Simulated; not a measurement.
Q: The mean radii <r> (bohr) of the occupied orbitals of an atom or ion are listed with their occupations. Calculated with a radial shooting solver on a logarithmic mesh with Libxc functionals: Dirac Kohn-Sham, relativistic LDA (MacDonald-Vosko exchange, VWN5 correlation), spin-unpolarised, spherical densities, finite nucleus; Fermi nuclear charge, rms radius of each element as measured or else 0.836 A^(1/3) + 0.57 fm.

| orbital | occ. | <r> |
|---|---|---|
| 1s1/2 | 2 | 0.01309 |
| 2s1/2 | 2 | 0.05401 |
| 2p1/2 | 2 | 0.04353 |
| 2p3/2 | 4 | 0.05407 |
| 3s1/2 | 2 | 0.1390 |
| 3p1/2 | 2 | 0.1301 |
| 3p3/2 | 4 | 0.1480 |
| 3d3/2 | 4 | 0.1270 |
| 3d5/2 | 6 | 0.1322 |
| 4s1/2 | 2 | 0.2786 |
| 4p1/2 | 2 | 0.2731 |
| 4p3/2 | 4 | 0.2992 |
| 4d3/2 | 1 | 0.2850 |

Name the element and its charge. Open shells, if any, fill j = l - 1/2 first.

A: Z = 95, americium, charge +58: Am58+ in [Kr] 4d1. The 1s radius gives Z: for a bare nucleus <r> = (2 gamma + 1)/(2Z) with gamma = sqrt(1 - (Z/c)^2), 0.01285 bohr for Z = 95, and screening makes it slightly larger (0.01309 here). The occupations add up to 37, and the charge is Z minus that.

The calculation behind this took 0.1 s of wall time on one thread (processor not recorded).
